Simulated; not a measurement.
Input (CCSD(T)/def2-TZVPPD): A basis named .json is the Basis Set Exchange file of that set.

Input:
```yaml
crystal:
  periodic: [false, false, false]
  atoms:
    - {symbol: C, position_ang: [-1.09455218, -0.09114862, -0.01737528]}
    - {symbol: Si, position_ang: [0.61143944, -0.03857235, 0.00849089]}
    - {symbol: H, position_ang: [-1.66910789, 0.83060455, -0.01332855]}
    - {symbol: H, position_ang: [-1.66876893, -1.00704325, -0.03827929]}
    - {symbol: H, position_ang: [1.34503774, 1.26334325, 0.03698700]}
basis:
  gaussian:
    orbitals: def2-TZVPPD.json
total_charge: -1
magnetization: {spin_polarized: false}
correlation: {method: ccsd_t, electrons: outside_noble_gas}
```

Output:

```
WARN dft: RAYON_NUM_THREADS=1 ignored (pool sized by the plan → 1); use --threads N
Functional definition: HF
integrals: 0.26 GiB planned
770 factors; integrals over basis functions are off by at most 1.4e-3 eV
mean field: 0.31 GiB planned
mean field evaluation 1: about -8937.5259 eV, gradient 1.4e1 eV
mean field evaluation 2: about -8937.5264 eV, gradient 1.4e1 eV
mean field evaluation 4: about -8938.4766 eV, gradient 9.3e-1 eV
mean field evaluation 8: about -8938.4838 eV, gradient 1.9e-3 eV
mean field evaluation 16: about -8938.4838 eV, gradient 3.4e-6 eV
mean field -8938.48377520 eV, -328.4832200166 hartree, gradient 3.4e-6 eV, S^2 0.000000; 0 other end points of the search recorded, 0 dependent functions left out
6 core orbitals not correlated
reference -8938.48377520 eV, -328.4832200166 hartree; 6, 6 occupied and 124, 124 virtual orbitals, 770 factors
second order -8.25658319 eV of doubles, -0.00000000 eV of singles
coupled cluster: 0.50 GiB planned
cycle   1  -8.65748901 eV  change   -4.0e-1 eV  update   7.9e-2
cycle   2  -8.93969486 eV  change   -2.8e-1 eV  update   2.7e-2
cycle   3  -8.98916034 eV  change   -4.9e-2 eV  update   1.2e-2
cycle   4  -8.98606336 eV  change    3.1e-3 eV  update   3.8e-3
cycle   5  -8.98607533 eV  change   -1.2e-5 eV  update   1.7e-3
cycle   6  -8.98587700 eV  change    2.0e-4 eV  update   6.4e-4
cycle   7  -8.98583152 eV  change    4.5e-5 eV  update   2.7e-4
cycle   8  -8.98590884 eV  change   -7.7e-5 eV  update   1.2e-4
cycle   9  -8.98590216 eV  change    6.7e-6 eV  update   3.6e-5
cycle  10  -8.98588374 eV  change    1.8e-5 eV  update   1.5e-5
cycle  11  -8.98588851 eV  change   -4.8e-6 eV  update   6.8e-6
perturbative correction -0.44667614 eV, -0.0164150453 hartree
Total energy: -8947.91633985 eV, -328.8298603738 hartree
```
